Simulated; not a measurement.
## Molecular dynamics of CH$_{5}$Cl$_{3}$Si

input.yaml

```yaml
crystal:
  periodic: [false, false, false]
  atoms:
    - { symbol: Si, position_ang: [-0.600737, 0.728308, -0.021505] }
    - { symbol: H, position_ang: [-1.511425, -0.548578, -0.539563] }
    - { symbol: Cl, position_ang: [-0.923033, 1.58184, -1.89504] }
    - { symbol: Cl, position_ang: [-1.91034, 0.870609, 1.593199] }
    - { symbol: Cl, position_ang: [0.863184, 2.104162, 0.673401] }
    - { symbol: H, position_ang: [-0.420919, -0.869761, -0.296443] }
    - { symbol: C, position_ang: [0.888531, -0.823602, 0.083486] }
    - { symbol: H, position_ang: [1.660344, -0.391485, -0.579166] }
    - { symbol: H, position_ang: [0.783069, -1.907679, -0.167418] }
    - { symbol: H, position_ang: [1.171329, -0.743916, 1.148949] }
basis:
  gaussian: { orbitals: def2-SVP }
hamiltonian:
  xc: pbe
  dispersion: d4
md:
  timestep: 0.5
  n_steps: 200
  ensemble: nve
  temperature: 100.0
  initial_velocities: maxwell_boltzmann
  seed: 8613
```

Command:

```bash
$ dft run input.yaml --threads 2 --pin off --max-ram 3072MiB --backend cpu --events-out ev --progress --plain --runs-dir out
```

It starts at the highest image of a converged band. Of that band: Neighbouring images differ by up to 2.4 eV, so the band resolves the path poorly. A vibrational analysis at the climbing image gives one clearly imaginary mode, 1281i cm⁻¹: a first-order saddle point.

Output, in part (step lines, the closing report, with atoms numbered from 0):

```
md step     0: t =     0.00 fs  T =   100.0 K  F+E_penalty+E_count = -46529.20830365 eV  E_kin = 0.103408 eV  conserved = -46529.10489565 eV  (28 SCF iters)
md step     1: t =     0.50 fs  T =    97.2 K  F+E_penalty+E_count = -46529.20538864 eV  E_kin = 0.100541 eV  conserved = -46529.10484793 eV  (30 SCF iters)
md step     2: t =     1.00 fs  T =    89.7 K  F+E_penalty+E_count = -46529.19742618 eV  E_kin = 0.092717 eV  conserved = -46529.10470911 eV  (31 SCF iters)
md step     3: t =     1.50 fs  T =    79.4 K  F+E_penalty+E_count = -46529.18661176 eV  E_kin = 0.082090 eV  conserved = -46529.10452135 eV  (30 SCF iters)
md step     4: t =     2.00 fs  T =    69.2 K  F+E_penalty+E_count = -46529.17590211 eV  E_kin = 0.071559 eV  conserved = -46529.10434310 eV  (30 SCF iters)
md step     5: t =     2.50 fs  T =    61.8 K  F+E_penalty+E_count = -46529.16809928 eV  E_kin = 0.063869 eV  conserved = -46529.10422985 eV  (30 SCF iters)
md step     6: t =     3.00 fs  T =    58.8 K  F+E_penalty+E_count = -46529.16498610 eV  E_kin = 0.060773 eV  conserved = -46529.10421332 eV  (31 SCF iters)
md step     7: t =     3.50 fs  T =    60.5 K  F+E_penalty+E_count = -46529.16683100 eV  E_kin = 0.062541 eV  conserved = -46529.10429009 eV  (30 SCF iters)
[... lines left out ...]
Total energy: -46530.98504648 eV, -1709.9821606236 hartree
Atom 0 at    -0.031049     1.060600     0.181335 Å, force    -1.012230    -2.180258    -0.803563 eV/Å
Atom 1 at    -8.974148    -5.609740    -3.228784 Å, force    -0.137493    -0.094030    -0.076579 eV/Å
Atom 2 at    -1.053572     1.277830    -1.664325 Å, force     0.900584     0.748330    -0.152049 eV/Å
Atom 3 at    -1.819901     0.692269     1.216498 Å, force     0.271062     0.550478     1.002109 eV/Å
Atom 4 at     1.128493     2.642054     0.889277 Å, force    -0.374030    -0.573598    -0.317863 eV/Å
Atom 5 at    -9.554151    -6.007272    -3.551884 Å, force     0.137528     0.094081     0.076600 eV/Å
Atom 6 at     0.479473    -0.855654    -0.036701 Å, force    -1.460824     1.371199     0.084919 eV/Å
Atom 7 at     1.115607    -1.144515    -0.867183 Å, force     0.577389     0.188241    -0.598504 eV/Å
Atom 8 at    -0.597431    -1.112534    -0.318562 Å, force     1.033399    -0.151617     0.283908 eV/Å
Atom 9 at     0.773721    -1.417120     0.855387 Å, force     0.064615     0.047173     0.501023 eV/Å
Dipole moment:     0.365333    -0.198637     0.061137 e Å
```

The steps, from the saved trajectory:

```csv
time (fs),T (K),potential energy less start (eV),conserved less start (meV/atom)
0.0,100,0.000,0.00
3.0,59,0.043,0.07
6.0,86,0.015,0.03
9.0,162,-0.063,0.10
12.0,501,-0.414,0.00
15.0,954,-0.883,0.07
18.0,1468,-1.415,0.00
21.0,1842,-1.803,-0.20
24.0,1964,-1.928,-0.07
27.0,2030,-1.995,0.05
30.0,2067,-2.035,-0.11
33.0,2115,-2.085,-0.20
36.0,2119,-2.087,0.07
39.0,2269,-2.242,0.17
42.0,2470,-2.451,0.00
45.0,2610,-2.597,-0.17
48.0,2611,-2.598,-0.16
51.0,2462,-2.442,0.13
54.0,2436,-2.416,-0.06
57.0,2344,-2.321,-0.09
60.0,2281,-2.256,-0.05
63.0,2197,-2.167,0.15
66.0,2206,-2.177,0.07
69.0,2270,-2.246,-0.21
72.0,2200,-2.174,-0.20
75.0,2005,-1.970,0.04
78.0,1780,-1.736,0.17
81.0,1682,-1.637,-0.05
84.0,1613,-1.565,-0.10
87.0,1604,-1.556,-0.06
90.0,1582,-1.531,0.12
93.0,1681,-1.636,-0.10
96.0,1754,-1.712,-0.18
99.0,1756,-1.713,0.03
```

All steps were run. The conserved energy stayed within 0.25 meV per atom of its start (net change -0.15 meV per atom), so the integration is sound. The system heated up, since it started high on the potential surface and ran downhill. A run of 0.1 ps of so small a system gives no equilibrium averages. The orbitals stay closed-shell, which can raise the energy where a bond breaks towards radicals; this wasn't checked here.

The step under study would form Si1–C7, H2–H6 and break Si1–H2, H6–C7. These pairs go: Si1–C7 2.15 → 2.00 Å, H2–H6 1.16 → 0.77 Å, Si1–H2 1.65 → 11.67 Å, H6–C7 1.36 → 11.81 Å. In the last frame they stand as after the step (other bonds may differ from the relaxed reactants and products). Also parted: Si1–H6 1.63 → 12.43 Å. It ends as CH3Cl3Si + H2. Pairs count as bonded within 1.25 times the sum of covalent radii (0.12 Å more for H–H).

Last frame:

```xyz
10
Properties=species:S:1:pos:R:3
Si -0.031 1.061 0.181
H -8.974 -5.610 -3.229
Cl -1.054 1.278 -1.664
Cl -1.820 0.692 1.216
Cl 1.129 2.642 0.889
H -9.554 -6.007 -3.552
C 0.479 -0.856 -0.037
H 1.116 -1.145 -0.867
H -0.597 -1.113 -0.319
H 0.774 -1.417 0.855
```

Time of the run: 6.9 min on 2 threads of Arm Neoverse V1, with other jobs on the host, peak memory 0.17 GiB.
